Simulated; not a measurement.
Reactions of `[F][Sb]([Cl])[Cl]`.

Program: an electronic-structure code. Geometries: PBE0-D4/def2-TZVP. ΔE: electronic, gas phase. CCSD(T)/CBS adds triple-zeta CCSD(T) − MP2 to the extrapolated MP2 energy (def2 sets, frozen cores). This one scheme is used for every species, atoms too. DFT in def2-TZVPP. No spin–orbit coupling; open shells (•) take unrestricted orbitals. Spin–orbit coupling would lower the free atoms: a little for Cl, F. def2 core potentials past Kr. Bonds to Ga, Sb, Se are less sure, by a few kJ/mol each and by 10 to 20 or more in all where they break to atoms, as the def2 sets lack core-valence functions. Scalar relativity is left out up to krypton. Each species was taken in one conformer, which may not be the lowest.

```json
{"reaction": "`[F][Sb]([Cl])[Cl]` + `BN[SiH2][SiH3]` → `[F][Sb]([SiH3])[Cl]` + `BN[SiH2]Cl`", "CCSD(T)/CBS(def2) (kJ/mol)": "-39"}
{"reaction": "`[F][Sb]([Cl])[Cl]` + `C[O][AlH][SeH]` → `C[O][Sb]([Cl])[Cl]` + `[F][AlH][SeH]`", "CCSD(T)/CBS(def2) (kJ/mol)": "-39"}
{"reaction": "`[F][Sb]([Cl])[Cl]` → Cl• + `[F][Sb][Cl]`•", "CCSD(T)/CBS(def2) (kJ/mol)": "?"}
{"reaction": "`[F][Sb]([Cl])[Cl]` → 2 Cl• + F• + Sb•", "CCSD(T)/CBS(def2) (kJ/mol)": "1097"}
{"reaction": "`[F][Sb]([Cl])[Cl]` → F• + `[Cl][Sb][Cl]`•", "CCSD(T)/CBS(def2) (kJ/mol)": "?"}
{"reaction": "`[F][Sb]([Cl])[Cl]` + `[F][GaH][Cl]` → `[F][Sb]([F])[Cl]` + `[Cl][GaH][Cl]`", "CCSD(T)/CBS(def2) (kJ/mol)": "-19"}
{"reaction": "`[F][Sb]([Cl])[Cl]` + CH₃OH → `C[O][Sb]([Cl])[Cl]` + H–F", "CCSD(T)/CBS(def2) (kJ/mol)": "?"}
{"reaction": "`[F][Sb]([Cl])[Cl]` + HCl → `[Cl][Sb]([Cl])[Cl]` + H–F", "CCSD(T)/CBS(def2) (kJ/mol)": "-21"}
{"reaction": "`[F][Sb]([Cl])[Cl]` + SiH₄ → `[SiH3][Sb]([Cl])[Cl]` + H–F", "CCSD(T)/CBS(def2) (kJ/mol)": "36"}
{"reaction": "`[F][Sb]([Cl])[Cl]` + `[SiH3][O][AlH][SiH3]` → `[SiH3][Sb]([Cl])[Cl]` + `[F][AlH][O][SiH3]`", "CCSD(T)/CBS(def2) (kJ/mol)": "-150"}
```

Fill in the missing values. (Estimate.)

Computed: `[F][Sb]([Cl])[Cl]` → Cl• + `[F][Sb][Cl]`•: +356.5 kJ/mol; `[F][Sb]([Cl])[Cl]` → F• + `[Cl][Sb][Cl]`•: +467.6 kJ/mol; `[F][Sb]([Cl])[Cl]` + CH₃OH → `C[O][Sb]([Cl])[Cl]` + H–F: +9.5 kJ/mol.

Largest T1 diagnostic: 0.016, for `[F][Sb][Cl]`•.

Wall-clock times of runs on species here (2 to 12 atoms): PBE0-D4/def2-TZVPP single point (20 runs), 0.15 to 7.5 s each on 2 to 4 threads; CCSD(T)/def2-TZVPP single point (20 runs), 0.25 s to 4 min each on 2 to 4 threads, plus one NVIDIA H100 GPU for 3 of the runs; PBE0-D4/def2-TZVP relaxation (20 runs), 0.65 to 76 s each on 2 to 4 threads; PBE0-D4/def2-TZVP vibrational analysis (18 runs), 1.2 s to 7 min each on 2 to 4 threads. They ran on various AMD EPYC and Arm Neoverse processors (where recorded). Some hosts and some GPUs were shared with other jobs. The program was a development build.
